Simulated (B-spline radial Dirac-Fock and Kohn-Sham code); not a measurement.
Model: relativistic Hartree-Fock (Dirac-Fock) wave functions, averaged over the configuration. Program: a B-spline atomic structure program.

**Question.** This computed X-ray form factor belongs to an atom or ion in its tabulated ground configuration. Which?

```
sin θ/λ (Å⁻¹)      f₀
         0.04  29.992
          0.1  29.952
         0.17  29.861
         0.56  28.547
         0.71  27.726
         1.87  18.920
         3.04  11.514
         3.87   8.292
         4.93   6.075
```

**Answer.** Th⁶⁰⁺, with 30 electrons in [Ar] 3d10 4s2. f₀ tends to the number of electrons as s goes to zero, which the first rows give only roughly, and the rate of fall reflects the nuclear charge, 90.

**Question.** This computed X-ray form factor belongs to an atom or ion in its tabulated ground configuration. Which?

| sin θ/λ (Å⁻¹) | f₀ |
| --- | --- |
| 0.3 | 9.819 |
| 0.35 | 9.755 |
| 0.4 | 9.682 |
| 0.45 | 9.600 |
| 0.5 | 9.509 |
| 0.7 | 9.068 |
| 1.8 | 5.580 |
| 2.5 | 3.674 |
| 3.5 | 2.128 |

**Answer.** Br²⁵⁺, with 10 electrons in [He] 2s2 2p6. f₀ tends to the number of electrons as s goes to zero, which the first rows give only roughly, and the rate of fall reflects the nuclear charge, 35.

**Question.** This computed X-ray form factor belongs to an atom or ion in its tabulated ground configuration. Which?

| sin θ/λ (Å⁻¹) | f₀ |
| --- | --- |
| 0.1 | 20.984 |
| 0.15 | 20.965 |
| 0.2 | 20.938 |
| 0.35 | 20.810 |
| 0.4 | 20.752 |
| 0.9 | 19.790 |
| 1.1 | 19.231 |
| 1.2 | 18.920 |
| 4 | 8.983 |

**Answer.** Md⁸⁰⁺, with 21 electrons in [Ar] 3d3. f₀ tends to the number of electrons as s goes to zero, which the first rows give only roughly, and the rate of fall reflects the nuclear charge, 101.

**Question.** This computed X-ray form factor belongs to an atom or ion in its tabulated ground configuration. Which?

```
sin θ/λ (Å⁻¹)      f₀
         0.13  25.970
         0.22  25.915
         0.64  25.293
         0.91  24.598
          1.3  23.249
         1.85  20.843
         2.21  19.089
         2.64  16.956
         3.76  11.994
```

**Answer.** Ds⁸⁴⁺, with 26 electrons in [Ar] 3d8. f₀ tends to the number of electrons as s goes to zero, which the first rows give only roughly, and the rate of fall reflects the nuclear charge, 110.
